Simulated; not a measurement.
Results of a calculation; reference values are marked as such.
Po13+, 71 electrons, occupied as [Xe] 4f14 5d3.

Level of theory: scalar-relativistic Kohn-Sham, r2SCAN, spin-polarised, spherical densities, finite nucleus; open shells are filled with parallel spins first (spin-orbit coupling, left out, can overturn this in heavy ions); meta-GGA in the generalised Kohn-Sham scheme; Fermi nuclear charge, rms radius 5.5628 fm (a radial shooting solver on a logarithmic mesh with Libxc functionals).

Energy parts (eV):
total: -602359.08
kinetic: 685401.58
electron-nucleus: -1489996.99
Hartree: 212971.40
exchange-correlation: -10735.07

Orbitals (lengths in bohr, moments of r in powers of bohr; r(max) is where P^2 peaks):
orbital  occ.  eigenvalue (eV)      <r^2>    r(max)  <1/r>
1s down     1        -93568.54  0.0003357  0.009479  105.2
1s up       1        -93568.52  0.0003357  0.009479  105.2
2s up       1        -17120.56   0.005073   0.05523  24.75
2s down     1        -17119.75   0.005073   0.05523  24.75
2p up       3        -14641.61   0.004359   0.04622  21.54
2p down     3        -14640.96   0.004359   0.04622  21.54
3s up       1        -4349.974    0.03252    0.1557  9.180
3s down     1        -4349.835    0.03251    0.1557  9.180
3p up       3        -3641.244    0.03390    0.1563  8.252
3p down     3        -3641.043    0.03390    0.1563  8.252
3d up       5        -2938.456    0.02814    0.1276  7.720
3d down     5        -2937.953    0.02814    0.1276  7.719
4s up       1        -1201.510     0.1540    0.3493  3.962
4s down     1        -1200.887     0.1540    0.3493  3.960
4p up       3        -967.9768     0.1765    0.3690  3.556
4p down     3        -967.4385     0.1765    0.3691  3.554
4d up       5        -702.9848     0.1962    0.3741  3.204
4d down     5        -702.3027     0.1960    0.3743  3.204
4f up       7        -412.4356     0.2131    0.3342  2.835
4f down     7        -411.5586     0.2118    0.3342  2.838
5s up       1        -402.8243     0.6883    0.7444  1.744
5s down     1        -399.0575     0.6825    0.7418  1.756
5p up       3        -331.8098     0.8414    0.8188  1.545
5p down     3        -327.2597     0.8341    0.8152  1.556
5d up       3        -246.8560      1.108    0.9264  1.320
5d down     0        -241.4529      1.099    0.9203  1.330

The highest occupied level is 5d up at -246.86 eV. The spin density at the nucleus is -43.92 e/bohr^3 (1s -0.27, 2s -11.02, 3s 2.51, 4s 17.19, 5s -52.32).

The calculation behind this needed 0.36 s of wall time on one thread (processor not recorded).
